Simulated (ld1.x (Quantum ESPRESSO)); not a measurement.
Building the ultrasoft potential for manganese (PBE, fully relativistic).

Input for ld1.x (Quantum ESPRESSO) 7.5:

```
&input
   title='Mn', zed=25., rel=2, dft='PBE', iswitch=3,
   config='[Ar] 3d5 4s2 4p0', rel_dist='average',
   nld=5, rlderiv=3.90, eminld=-2.0, emaxld=5.0, deld=0.02
 /
 &inputp
   pseudotype=3, tm=.true., lloc=-1, rcloc=3.05,
   nlcc=.false.,
   which_augfun='PSQ', rmatch_augfun=1.35,
   file_pseudopw='Mn.UPF', file_wfcaegen='ae.wfc', file_wfcncgen='nc.wfc', file_beta='beta', file_chi='chi', file_wfcusgen='us.wfc'
 /
6
4S  1  0   2.00   0.00  2.40  2.65  0.0
4S  1  0   0.00   2.85  2.40  2.65  0.0
4P  2  1   0.00   0.00  3.20  3.60  0.0
4P  2  1   0.00   3.05  3.20  3.60  0.0
3D  3  2   5.00   0.00  1.75  2.20  0.0
3D  3  2   0.00   1.40  1.75  2.20  0.0
 &test
   configts(1)='3d5 4s2 4p0'
 /
```

Command:

```bash
ld1.x < Mn.in > Mn.out
```

Resulting log (shortened: banner, matrices, multipoles, cross overlaps and the repeated all-electron block are left out):

```
Program LD1 v.7.5
     --------------------------- All-electron run ----------------------------

     Mn
     dirac relativistic calculation

     atomic number is 25.00
     dft =PBE   lsd =0 sic =0 latt =0  beta=0.20 tr2=1.0E-14
     Exchange-correlation= PBE
                           (   1   4   3   4   0   0   0)
     mesh =1187 r(mesh) = 100.09544 a.u. xmin = -7.00 dx = 0.01250
     1 Ry =  13.60569312 eV, c = 137.03599908

     n l j   nl                  e(Ry)          e(Ha)          e(eV)
     Spin orbit split results
     1 0 0.5 1S 1( 2.00)      -472.4669      -236.2334     -6428.2392
     2 0 0.5 2S 1( 2.00)       -54.6644       -27.3322      -743.7468
     2 1 0.5 2P 1( 2.00)       -46.8165       -23.4083      -636.9713
     2 1 1.5 2P 1( 4.00)       -46.0499       -23.0250      -626.5414
     3 0 0.5 3S 1( 2.00)        -6.3107        -3.1553       -85.8609
     3 1 0.5 3P 1( 2.00)        -4.0742        -2.0371       -55.4317
     3 1 1.5 3P 1( 4.00)        -3.9808        -1.9904       -54.1614
     3 2 1.5 3D 1( 2.00)        -0.5029        -0.2514        -6.8423
     3 2 2.5 3D 1( 3.00)        -0.4942        -0.2471        -6.7243
     4 0 0.5 4S 1( 2.00)        -0.3753        -0.1877        -5.1064
     4 1 0.5 4P 1( 0.00)        -0.1027        -0.0513        -1.3968
     4 1 1.5 4P 1( 0.00)        -0.0998        -0.0499        -1.3575
     Averaged results
     1 0     1S 1( 2.00)      -472.4669      -236.2334     -6428.2392
     2 0     2S 1( 2.00)       -54.6644       -27.3322      -743.7468
     2 1     2P 1( 6.00)       -46.3055       -23.1527      -630.0180
     3 0     3S 1( 2.00)        -6.3107        -3.1553       -85.8609
     3 1     3P 1( 6.00)        -4.0119        -2.0060       -54.5848
     3 2     3D 1( 5.00)        -0.4977        -0.2488        -6.7715
     4 0     4S 1( 2.00)        -0.3753        -0.1877        -5.1064
     4 1     4P 1( 0.00)        -0.1007        -0.0504        -1.3706

     final scf error:  1.3E-15 reached in  30 iterations

     Etot =   -2316.634342 Ry,   -1158.317171 Ha,  -31519.415932 eV

     Ekin =    2346.319958 Ry,    1173.159979 Ha,   31923.309322 eV
     Encl =   -5534.502540 Ry,   -2767.251270 Ha,  -75300.743143 eV
     Eh   =     975.459179 Ry,     487.729589 Ha,   13271.798238 eV
     Exc  =    -103.910939 Ry,     -51.955470 Ha,   -1413.780349 eV

     normalization and overlap integrals

     s(1S/1S) =  1.000000  <r> =   0.0609  <r2> =    0.0050  r(max) =   0.0400
     s(2S/2S) =  1.000000  <r> =   0.2792  <r2> =    0.0922  r(max) =   0.2331
     s(2P/2P) =  1.000000  <r> =   0.2451  <r2> =    0.0740  r(max) =   0.1861
     s(2P/2P) =  1.000000  <r> =   0.2480  <r2> =    0.0756  r(max) =   0.1885
     s(3S/3S) =  1.000000  <r> =   0.8514  <r2> =    0.8370  r(max) =   0.7361
     s(3P/3P) =  1.000000  <r> =   0.8981  <r2> =    0.9519  r(max) =   0.7454
     s(3P/3P) =  1.000000  <r> =   0.9072  <r2> =    0.9713  r(max) =   0.7547
     s(3D/3D) =  1.000000  <r> =   1.2193  <r2> =    2.0143  r(max) =   0.7642
     s(3D/3D) =  1.000000  <r> =   1.2261  <r2> =    2.0387  r(max) =   0.7642
     s(4S/4S) =  1.000000  <r> =   3.0942  <r2> =   11.1387  r(max) =   2.5058
     s(4P/4P) =  1.000000  <r> =   4.5013  <r2> =   24.3436  r(max) =   3.3825
     s(4P/4P) =  1.000000  <r> =   4.5528  <r2> =   24.9012  r(max) =   3.4251

     ------------------------ End of All-electron run ------------------------

     --------------------- Generating US pseudopotential ---------------------

      Generating local potential from pseudized AE potential:
      Matching radius rcloc =   3.0500

      Local pseudo, rcloc= 3.023 Estimated cut-off energy=     2.65 Ry

     Fully relativistic calculation: |psi|^2

     Wfc 4S LC norm =  0.99997165 SC norm =  0.00002759 missing  0.00000076

     Wfc 4P LC norm =  0.99998670 SC norm =  0.00001323 missing  0.00000006

     Wfc 4P LC norm =  0.99998700 SC norm =  0.00001119 missing  0.00000181

     Wfc 3D LC norm =  0.99983517 SC norm =  0.00016483 missing  0.00000000

     Wfc 3D LC norm =  0.99983639 SC norm =  0.00016353 missing  0.00000008
      Wfc-us  4S rcutus= 2.667  Estimated cut-off energy=     6.35 Ry
      Wfc-us  4S rcutus= 2.667  Estimated cut-off energy=    14.35 Ry
      Wfc-us  4P rcutus= 3.601  Estimated cut-off energy=     5.82 Ry
      Wfc-us  4P rcutus= 3.601  Estimated cut-off energy=     5.81 Ry
      Wfc-us  4P rcutus= 3.601  Estimated cut-off energy=     6.80 Ry
      Wfc-us  4P rcutus= 3.601  Estimated cut-off energy=     6.75 Ry
      Wfc-us  3D rcutus= 2.184  Estimated cut-off energy=    24.69 Ry
      Wfc-us  3D rcutus= 2.184  Estimated cut-off energy=    24.68 Ry
      Wfc-us  3D rcutus= 2.184  Estimated cut-off energy=    21.40 Ry
      Wfc-us  3D rcutus= 2.184  Estimated cut-off energy=    21.38 Ry

     Q pseudized with Bessel functions
     Expected ecutrho=     262.1740 due to l1=  2   l2=  2

     ------------------- End of pseudopotential generation -------------------

     Computing logarithmic derivative in   3.90553
     Computing logarithmic derivative in   3.90553
     Computing the partial wave expansion
     R is outside the sphere for l=    0 j= 0.50
     R is outside the sphere for l=    0 j= 0.50
     R is outside the sphere for l=    1 j= 0.50
     R is outside the sphere for l=    1 j= 0.50
     R is outside the sphere for l=    1 j= 1.50
     R is outside the sphere for l=    1 j= 1.50
     R is outside the sphere for l=    2 j= 1.50
     R is outside the sphere for l=    2 j= 1.50
     R is outside the sphere for l=    2 j= 2.50
     R is outside the sphere for l=    2 j= 2.50

     ---------------------- Testing the pseudopotential ----------------------

     Mn
     dirac relativistic calculation

     atomic number is 25.00   valence charge is  7.00
     dft =PBE   lsd =0 sic =0 latt =0  beta=0.20 tr2=1.0E-14
     mesh =1187 r(mesh) = 100.09544 xmin = -7.00 dx = 0.01250

     n l  j  nl             e AE (Ry)       e PS (Ry)    De AE-PS (Ry)
     3 2 1.5 3D   1( 2.00)       -0.50290       -0.50290       -0.00000
     3 2 2.5 3D   1( 3.00)       -0.49423       -0.49423        0.00000
     1 0 0.5 4S   1( 2.00)       -0.37531       -0.37531        0.00000
     2 1 0.5 4P   1( 0.00)       -0.10266       -0.10266       -0.00000
     2 1 1.5 4P   1( 0.00)       -0.09977       -0.09977        0.00000

     eps = 7.8E-16  iter =  3

     Etot =   -2316.634342 Ry,   -1158.317171 Ha,  -31519.415932 eV
     Etotps =   -29.360630 Ry,     -14.680315 Ha,    -399.471727 eV

     Ekin =       7.744390 Ry,       3.872195 Ha,     105.367791 eV
     Encl =     -59.625740 Ry,     -29.812870 Ha,    -811.249516 eV
     Ehrt =      27.945560 Ry,      13.972780 Ha,     380.218720 eV
     Ecxc =      -6.168728 Ry,      -3.084364 Ha,     -83.929820 eV
     Epseu=       0.743887 Ry,       0.371944 Ha,      10.121098 eV

     ---------------------- End of pseudopotential test ----------------------
```

Generation and configuration tests took about 1.7 s on one core of a shared server CPU.

Transferability test of the new file with ld1.x, input:

```
&input
   title='Mn', zed=25., rel=2, dft='PBE', iswitch=2,
   config='[Ar] 3d5 4s2 4p0', rel_dist='average'
 /
 &test
   file_pseudo='Mn.UPF', nconf=8,
   configts(1)='3d5 4s2 4p0',
   configts(2)='3d5 4s1 4p0',
   configts(3)='3d5 4s0 4p0',
   configts(4)='3d4 4s0 4p0',
   configts(5)='3d4 4s2 4p0',
   configts(6)='3d5 4s0 4p1',
   configts(7)='3d6 4s1 4p0',
   configts(8)='3d5 4s1.5 4p0'
 /
```

```bash
ld1.x < Mn.test.in > Mn.test.out
```

Pseudopotential blocks of its output, shortened (energy terms left out; the distinct warnings before each block abridged to one line each):

```
     ---------------------- Testing the pseudopotential ----------------------

     n l  j  nl             e AE (Ry)       e PS (Ry)    De AE-PS (Ry)
     3 2 1.5 3D   1( 2.00)       -0.50290       -0.50290       -0.00000
     3 2 2.5 3D   1( 3.00)       -0.49423       -0.49423        0.00000
     1 0 0.5 4S   1( 2.00)       -0.37531       -0.37531        0.00000
     2 1 0.5 4P   1( 0.00)       -0.10266       -0.10266       -0.00000
     2 1 1.5 4P   1( 0.00)       -0.09977       -0.09977        0.00000

     eps = 7.8E-16  iter =  3

     Etot =   -2316.634342 Ry,   -1158.317171 Ha,  -31519.415932 eV
     Etotps =   -29.360630 Ry,     -14.680315 Ha,    -399.471727 eV

     ---------------------- End of pseudopotential test ----------------------

          ---------------------- Testing the pseudopotential ----------------------

     n l  j  nl             e AE (Ry)       e PS (Ry)    De AE-PS (Ry)
     3 2 1.5 3D   1( 2.00)       -1.10100       -1.10031       -0.00068
     3 2 2.5 3D   1( 3.00)       -1.09216       -1.09148       -0.00069
     1 0 0.5 4S   1( 1.00)       -0.87291       -0.86951       -0.00340
     2 1 0.5 4P   1( 0.00)       -0.53219       -0.53046       -0.00173
     2 1 1.5 4P   1( 0.00)       -0.52692       -0.52524       -0.00168

     eps = 1.8E-15  iter =  9

     Etot =   -2316.015773 Ry,   -1158.007886 Ha,  -31510.999874 eV
     Etotps =   -28.743188 Ry,     -14.371594 Ha,    -391.070992 eV
     dEtot_ae =       0.618569 Ry
     dEtot_ps =       0.617443 Ry,   Delta E=       0.001126 Ry

     ---------------------- End of pseudopotential test ----------------------

          Warning: n=3, l=2 expected 0 nodes, found 1
     ---------------------- Testing the pseudopotential ----------------------

     n l  j  nl             e AE (Ry)       e PS (Ry)    De AE-PS (Ry)
     3 2 1.5 3D   1( 2.00)       -1.79275       -1.78508       -0.00767  !
     3 2 2.5 3D   1( 3.00)       -1.78368       -1.77598       -0.00769  !
     1 0 0.5 4S   1( 0.00)       -1.42849       -1.40798       -0.02050  !
     2 1 0.5 4P   1( 0.00)       -1.02628       -1.01156       -0.01472  !
     2 1 1.5 4P   1( 0.00)       -1.01851       -1.00400       -0.01451  !

     eps = 5.0E-17  iter =  9

     Etot =   -2314.869273 Ry,   -1157.434636 Ha,  -31495.400945 eV
     Etotps =   -27.607040 Ry,     -13.803520 Ha,    -375.612914 eV
     dEtot_ae =       1.765069 Ry
     dEtot_ps =       1.753590 Ry,   Delta E=       0.011479 Ry

     ---------------------- End of pseudopotential test ----------------------

          ---------------------- Testing the pseudopotential ----------------------

     n l  j  nl             e AE (Ry)       e PS (Ry)    De AE-PS (Ry)
     3 2 1.5 3D   1( 1.60)       -3.03450       -3.06106        0.02657  !
     3 2 2.5 3D   1( 2.40)       -3.02412       -3.05046        0.02634  !
     1 0 0.5 4S   1( 0.00)       -2.21704       -2.19148       -0.02555  !
     2 1 0.5 4P   1( 0.00)       -1.72892       -1.70934       -0.01958  !
     2 1 1.5 4P   1( 0.00)       -1.71727       -1.69819       -0.01908  !

     eps = 5.6E-17  iter =  7

     Etot =   -2312.479183 Ry,   -1156.239591 Ha,  -31462.882114 eV
     Etotps =   -25.210420 Ry,     -12.605210 Ha,    -343.005238 eV
     dEtot_ae =       4.155159 Ry
     dEtot_ps =       4.150210 Ry,   Delta E=       0.004949 Ry

     ---------------------- End of pseudopotential test ----------------------

          ---------------------- Testing the pseudopotential ----------------------

     n l  j  nl             e AE (Ry)       e PS (Ry)    De AE-PS (Ry)
     3 2 1.5 3D   1( 1.60)       -1.49224       -1.50316        0.01092  !
     3 2 2.5 3D   1( 2.40)       -1.48232       -1.49312        0.01079  !
     1 0 0.5 4S   1( 2.00)       -0.99652       -1.00025        0.00373
     2 1 0.5 4P   1( 0.00)       -0.61726       -0.61956        0.00231
     2 1 1.5 4P   1( 0.00)       -0.61069       -0.61302        0.00232

     eps = 6.2E-15  iter = 12

     Etot =   -2315.665126 Ry,   -1157.832563 Ha,  -31506.229076 eV
     Etotps =   -28.386769 Ry,     -14.193384 Ha,    -386.221667 eV
     dEtot_ae =       0.969216 Ry
     dEtot_ps =       0.973861 Ry,   Delta E=      -0.004645 Ry

     ---------------------- End of pseudopotential test ----------------------

          ---------------------- Testing the pseudopotential ----------------------

     n l  j  nl             e AE (Ry)       e PS (Ry)    De AE-PS (Ry)
     3 2 1.5 3D   1( 2.00)       -1.19883       -1.19733       -0.00150
     3 2 2.5 3D   1( 3.00)       -1.18991       -1.18839       -0.00152
     1 0 0.5 4S   1( 0.00)       -0.93302       -0.92624       -0.00677  !
     2 1 0.5 4P   1( 0.33)       -0.58429       -0.58118       -0.00312
     2 1 1.5 4P   1( 0.67)       -0.57874       -0.57574       -0.00300

     eps = 5.9E-15  iter =  9

     Etot =   -2315.667420 Ry,   -1157.833710 Ha,  -31506.260297 eV
     Etotps =   -28.397492 Ry,     -14.198746 Ha,    -386.367564 eV
     dEtot_ae =       0.966921 Ry
     dEtot_ps =       0.963138 Ry,   Delta E=       0.003783 Ry

     ---------------------- End of pseudopotential test ----------------------

          ---------------------- Testing the pseudopotential ----------------------

     n l  j  nl             e AE (Ry)       e PS (Ry)    De AE-PS (Ry)
     3 2 1.5 3D   1( 2.40)       -0.25261       -0.24994       -0.00268
     3 2 2.5 3D   1( 3.60)       -0.24497       -0.24239       -0.00258
     1 0 0.5 4S   1( 1.00)       -0.30374       -0.30403        0.00029
     2 1 0.5 4P   1( 0.00)       -0.06949       -0.07015        0.00067
     2 1 1.5 4P   1( 0.00)       -0.06751       -0.06817        0.00066

     eps = 7.4E-16  iter = 13

     Etot =   -2316.660647 Ry,   -1158.330323 Ha,  -31519.773833 eV
     Etotps =   -29.385156 Ry,     -14.692578 Ha,    -399.805420 eV
     dEtot_ae =      -0.026305 Ry
     dEtot_ps =      -0.024526 Ry,   Delta E=      -0.001779 Ry

     ---------------------- End of pseudopotential test ----------------------

          ---------------------- Testing the pseudopotential ----------------------

     n l  j  nl             e AE (Ry)       e PS (Ry)    De AE-PS (Ry)
     3 2 1.5 3D   1( 2.00)       -0.78887       -0.78885       -0.00002
     3 2 2.5 3D   1( 3.00)       -0.78013       -0.78010       -0.00002
     1 0 0.5 4S   1( 1.50)       -0.61581       -0.61496       -0.00085
     2 1 0.5 4P   1( 0.00)       -0.30695       -0.30667       -0.00028
     2 1 1.5 4P   1( 0.00)       -0.30284       -0.30257       -0.00026

     eps = 1.6E-15  iter =  9

     Etot =   -2316.387337 Ry,   -1158.193668 Ha,  -31516.055261 eV
     Etotps =   -29.113792 Ry,     -14.556896 Ha,    -396.113321 eV
     dEtot_ae =       0.247005 Ry
     dEtot_ps =       0.246838 Ry,   Delta E=       0.000167 Ry

     ---------------------- End of pseudopotential test ----------------------
```
